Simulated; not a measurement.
## Nudged elastic band run: CH₂FOSi

The input (input.yaml):

```yaml
crystal:
  periodic: [false, false, false]
  atoms:
    - { symbol: O, position_ang: [-0.080491, 1.186056, -1.460619] }
    - { symbol: C, position_ang: [-0.571644, 0.398237, -0.6908] }
    - { symbol: Si, position_ang: [0.264527, -0.131375, 0.957312] }
    - { symbol: F, position_ang: [1.871683, 0.202768, 0.904602] }
    - { symbol: H, position_ang: [-1.586496, -0.048374, -0.883939] }
    - { symbol: H, position_ang: [0.102422, -1.607312, 1.173444] }
magnetization:
  spin_polarized: true
  initial_magnetization: 1
basis:
  gaussian: { orbitals: cc-pVDZ }
hamiltonian:
  xc: cam_b3lyp
  dispersion: d4
neb:
  order_check: false
  images: 7
  f_tol: 0.05
  max_iterations: 60
  spring: 0.1
  final_atoms:
    - { symbol: O, position_ang: [0.11613056, -0.43958427, -1.09396826] }
    - { symbol: C, position_ang: [-0.6720462, 0.22889408, -0.25751793] }
    - { symbol: Si, position_ang: [-0.11243577, 0.57717716, 1.49060979] }
    - { symbol: F, position_ang: [1.35883257, -0.23188295, 1.17784609] }
    - { symbol: H, position_ang: [-1.62002684, 0.51199611, -0.73403912] }
    - { symbol: H, position_ang: [0.92954668, -0.64660013, -0.58293057] }
  initial_path:
    images:
      - { positions_ang: [[-0.080491, 1.186056, -1.460619], [-0.571644, 0.398237, -0.6908], [0.264527, -0.131375, 0.957312], [1.871683, 0.202768, 0.904602], [-1.586496, -0.048374, -0.883939], [0.102422, -1.607312, 1.173444]] }
      - { positions_ang: [[-0.06657702, 1.06196631, -1.46605829], [-0.56499073, 0.34654264, -0.63918363], [0.28823002, -0.12120957, 0.99197531], [1.88374776, 0.21481884, 0.98768227], [-1.59268438, -0.05954885, -0.78713139], [0.05227535, -1.44256937, 0.91271574]] }
      - { positions_ang: [[-0.05266303, 0.93787662, -1.47149759], [-0.55833746, 0.29484828, -0.58756725], [0.31193303, -0.11104413, 1.02663862], [1.89581253, 0.22686968, 1.07076254], [-1.59887277, -0.0707237, -0.69032379], [0.00212869, -1.27782674, 0.65198747]] }
      - { positions_ang: [[-0.03874905, 0.81378692, -1.47693688], [-0.55168418, 0.24315392, -0.53595088], [0.33563605, -0.1008787, 1.06130192], [1.90787729, 0.23892051, 1.15384282], [-1.60506115, -0.08189855, -0.59351618], [-0.04801796, -1.11308411, 0.39125921]] }
      - { positions_ang: [[-0.02483507, 0.68969723, -1.48237618], [-0.54503091, 0.19145956, -0.48433451], [0.35933907, -0.09071327, 1.09596523], [1.91994206, 0.25097135, 1.23692309], [-1.61124953, -0.09307341, -0.49670858], [-0.09816461, -0.94834148, 0.13053094]] }
      - { positions_ang: [[0.01040634, 0.40737686, -1.3852742], [-0.57678474, 0.20081819, -0.42763036], [0.24139536, 0.07625934, 1.19462637], [1.77966469, 0.13025777, 1.22215384], [-1.61344386, 0.05819397, -0.55604121], [0.15876321, -0.87290614, -0.04783444]] }
      - { positions_ang: [[0.04564775, 0.12505648, -1.28817222], [-0.60853856, 0.21017682, -0.37092622], [0.12345165, 0.24323195, 1.29328751], [1.63938732, 0.0095442, 1.20738459], [-1.61563819, 0.20946135, -0.61537385], [0.41569103, -0.7974708, -0.22619981]] }
      - { positions_ang: [[0.08088916, -0.15726389, -1.19107024], [-0.64029238, 0.21953545, -0.31422207], [0.00550794, 0.41020455, 1.39194865], [1.49910994, -0.11116938, 1.19261534], [-1.61783251, 0.36072873, -0.67470649], [0.67261886, -0.72203547, -0.40456519]] }
      - { positions_ang: [[0.11613056, -0.43958427, -1.09396826], [-0.6720462, 0.22889408, -0.25751793], [-0.11243577, 0.57717716, 1.49060979], [1.35883257, -0.23188295, 1.17784609], [-1.62002684, 0.51199611, -0.73403912], [0.92954668, -0.64660013, -0.58293057]] }
```

Command:

```bash
$ dft run input.yaml --threads 2 --pin off --max-ram 3072MiB --backend cpu --events-out ev --progress --plain --runs-dir out
```

Output, in part (warnings, iteration lines, the closing report on the highest movable image, with atoms numbered from 0):

```
NEB end point (image 0): max|allowed force component| = 1.249e-2 eV/Å (the criterion of neb.relax_end_points is 1.000e-2)
NEB end point (image 8): max|allowed force component| = 1.620e-2 eV/Å (the criterion of neb.relax_end_points is 1.000e-2)
NEB iter   1: max|band force component| = 1.362e1 eV/Å  barrier→ = 5.2674 eV  barrier← = 5.3362 eV  Δτ_max = 0.1919 Å  (449 SCF iters)
NEB iter   2: max|band force component| = 3.671e0 eV/Å  barrier→ = 3.3775 eV  barrier← = 3.4463 eV  Δτ_max = 0.1945 Å  (322 SCF iters)
NEB iter   3: max|band force component| = 1.415e0 eV/Å  barrier→ = 2.8878 eV  barrier← = 2.9566 eV  Δτ_max = 0.2000 Å  (314 SCF iters)
NEB iter   4: max|band force component| = 1.351e0 eV/Å  barrier→ = 2.5564 eV  barrier← = 2.6251 eV  Δτ_max = 0.0746 Å  (314 SCF iters)
NEB iter   5: max|band force component| = 7.727e-1 eV/Å  barrier→ = 2.5458 eV  barrier← = 2.6146 eV  Δτ_max = 0.1508 Å  (304 SCF iters)
NEB iter   6: max|band force component| = 9.293e-1 eV/Å  barrier→ = 2.5143 eV  barrier← = 2.5831 eV  Δτ_max = 0.0761 Å  (308 SCF iters)
NEB iter   7: max|band force component| = 7.943e-1 eV/Å  barrier→ = 2.5050 eV  barrier← = 2.5738 eV  Δτ_max = 0.0642 Å  (297 SCF iters)
NEB iter   8: max|band force component| = 6.401e-1 eV/Å  barrier→ = 2.5284 eV  barrier← = 2.5972 eV  Δτ_max = 0.0764 Å  (302 SCF iters)
NEB iter   9: max|band force component| = 4.858e-1 eV/Å  barrier→ = 2.5299 eV  barrier← = 2.5987 eV  CI = image 6  Δτ_max = 0.0758 Å  (303 SCF iters)
NEB iter  10: max|band force component| = 4.545e-1 eV/Å  barrier→ = 2.5088 eV  barrier← = 2.5776 eV  CI = image 6  Δτ_max = 0.0645 Å  (303 SCF iters)
NEB iter  11: max|band force component| = 3.534e-1 eV/Å  barrier→ = 2.4996 eV  barrier← = 2.5684 eV  CI = image 6  Δτ_max = 0.0373 Å  (290 SCF iters)
NEB iter  12: max|band force component| = 1.685e-1 eV/Å  barrier→ = 2.4962 eV  barrier← = 2.5650 eV  CI = image 6  Δτ_max = 0.0543 Å  (300 SCF iters)
NEB iter  13: max|band force component| = 1.129e-1 eV/Å  barrier→ = 2.4950 eV  barrier← = 2.5638 eV  CI = image 6  Δτ_max = 0.0142 Å  (285 SCF iters)
NEB iter  14: max|band force component| = 7.626e-2 eV/Å  barrier→ = 2.4944 eV  barrier← = 2.5632 eV  CI = image 6  Δτ_max = 0.0109 Å  (278 SCF iters)
NEB iter  15: max|band force component| = 6.005e-2 eV/Å  barrier→ = 2.4943 eV  barrier← = 2.5631 eV  CI = image 6  Δτ_max = 0.0769 Å  (261 SCF iters)
NEB iter  16: max|band force component| = 1.498e0 eV/Å  barrier→ = 2.4943 eV  barrier← = 2.5631 eV  CI = image 6  Δτ_max = 0.0381 Å  (286 SCF iters)
NEB iter  17: max|band force component| = 5.124e-1 eV/Å  barrier→ = 2.4943 eV  barrier← = 2.5631 eV  CI = image 6  Δτ_max = 0.0556 Å  (288 SCF iters)
NEB iter  18: max|band force component| = 1.625e-1 eV/Å  barrier→ = 2.4943 eV  barrier← = 2.5630 eV  CI = image 6  Δτ_max = 0.0110 Å  (260 SCF iters)
NEB iter  19: max|band force component| = 2.783e-2 eV/Å  barrier→ = 2.4943 eV  barrier← = 2.5630 eV  CI = image 6  Δτ_max = 0.0000 Å  (583 SCF iters)
Total energy: -13706.11215048 eV, -503.6903311935 hartree
Atom 0 at     0.297821     0.120266    -1.364515 Å, force    -0.000240    -0.000055     0.000177 eV/Å
Atom 1 at    -0.539314     0.108330    -0.278132 Å, force     0.000296     0.000273    -0.000076 eV/Å
Atom 2 at     0.059517     0.346651     1.521947 Å, force     0.000474    -0.000201    -0.000050 eV/Å
Atom 3 at     1.674960     0.116041     1.229191 Å, force    -0.000488     0.000160     0.000072 eV/Å
Atom 4 at    -1.620473     0.189661    -0.508800 Å, force    -0.000053    -0.000011    -0.000110 eV/Å
Atom 5 at     0.127491    -0.880949    -0.599691 Å, force     0.000011    -0.000165    -0.000014 eV/Å
Dipole moment:    -0.414732    -0.144750     0.125553 e Å
```

It converged. The profile has 2 maxima (images 3, 6) with wells between them (image 4): this band takes more than one step, which may be the mechanism or a detour left from its start path. Neighbouring images differ by up to 1.9 eV, so the band resolves the path poorly. Another band between the same ends (7 images) ends at a top of the same energy, where a vibrational analysis finds 1 clearly imaginary mode.

Final band (atoms are numbered from 1 in the order of the input):

```tsv
image	path coordinate (Å)	energy (kcal/mol)	Si3–H6 (Å)	O1–H6 (Å)
0	0.00	0.0	1.50	3.84
1	0.52	1.8	1.50	3.50
2	1.03	11.0	1.51	2.95
3	1.53	24.3	1.64	2.48
4	2.03	19.8	1.93	2.11
5	2.52	28.5	2.28	1.81
6	3.00	57.5	2.45	1.27
7	3.65	12.7	2.74	0.97
8	4.31	-1.6	2.62	0.98
```

Time of the run: 4.2 min on 2 threads of Arm Neoverse V2, on a shared host, peak memory 0.19 GiB.
